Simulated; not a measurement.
Sg, 106 electrons, occupied as [Rn] 5f14 6d4.5 7s1.5 (fractional occupations, a model configuration).

Method: Dirac Kohn-Sham, BLYP, spin-unpolarised, spherical densities, finite nucleus; open shells fill j = l - 1/2 first; Fermi nuclear charge, rms radius 5.97 fm (estimated from 0.836 A^(1/3) + 0.57 fm); computed with a radial shooting solver on a logarithmic mesh with Libxc functionals.

Energy parts (hartree):
total: -40747.2287
kinetic: 54961.7005
electron-nucleus: -109891.6952
Hartree: 14813.2777
exchange-correlation: -630.5116

Orbitals (lengths in bohr, moments of r in powers of bohr; <r^-3> diverges for s and p1/2; r(90%) holds 90 % of the orbital's charge):
orbital  occ.  eigenvalue (hartree)   <1/r>  r(90%)      <r^2>  <r^-3>  small-component weight
1s1/2       2             -6068.281   162.6  0.0205  0.0001705       -                1.79e-01
2s1/2       2             -1200.690   42.72  0.0718   0.002446       -                4.35e-02
2p1/2       2             -1166.531   42.99  0.0611   0.001613       -                4.40e-02
2p3/2       4             -873.5500   26.92  0.0775   0.002763   59910                3.45e-02
3s1/2       2             -316.2998   15.19   0.175    0.01601       -                1.52e-02
3p1/2       2             -299.9447   15.16   0.167    0.01410       -                1.53e-02
3p3/2       4             -230.0103   10.88   0.197    0.02008   15850                1.25e-02
3d3/2       4             -204.3502   10.79   0.175    0.01479    2860                1.24e-02
3d5/2       6             -191.6007   10.07   0.183    0.01633    1995                1.17e-02
4s1/2       2             -87.15851   6.496   0.362    0.07238       -                5.83e-03
4p1/2       2             -79.33131   6.404   0.361    0.07072       -                5.74e-03
4p3/2       4             -59.85924   4.943   0.418    0.09545    4517                4.66e-03
4d3/2       4             -47.59688   4.774   0.417    0.09164   788.6                4.44e-03
4d5/2       6             -44.27810   4.521   0.432    0.09890   531.9                4.20e-03
4f5/2       6             -28.13237   4.298   0.418    0.08677   141.7                3.85e-03
4f7/2       8             -27.18005   4.203   0.426    0.09003   129.7                3.76e-03
5s1/2       2             -21.06298   2.980   0.714     0.2872       -                2.12e-03
5p1/2       2             -17.68991   2.872   0.735     0.3016       -                2.01e-03
5p3/2       4             -12.37603   2.305   0.854     0.4066    1224                1.58e-03
5d3/2       4              -7.45239   2.092   0.936     0.4750   187.9                1.35e-03
5d5/2       6              -6.68035   1.987   0.976     0.5155   123.9                1.26e-03
6s1/2       2              -3.23813   1.265    1.54      1.316       -                5.53e-04
6p1/2       2              -2.14766   1.144    1.70      1.579       -                4.61e-04
6p3/2       4              -1.23396  0.8941    2.10      2.383   192.1                3.05e-04
5f5/2       6              -1.08350   1.540    1.32     0.8680   21.12                8.00e-04
5f7/2       8              -0.94774   1.495    1.36     0.9215   18.80                7.62e-04
7s1/2     1.5              -0.23117  0.4128    4.55      10.75       -                6.30e-05
6d3/2       4              -0.13364  0.5670    3.72      6.561   12.36                1.20e-04
6d5/2     0.5              -0.08716  0.5080    4.27      8.457   6.907                9.60e-05

The highest occupied level is 6d5/2 at -2.372 eV. The density falls to 0.001 e/bohr^3 at r = 4.81 bohr.

Timing: the run behind this took 0.25 s of wall time on one thread (processor not recorded).
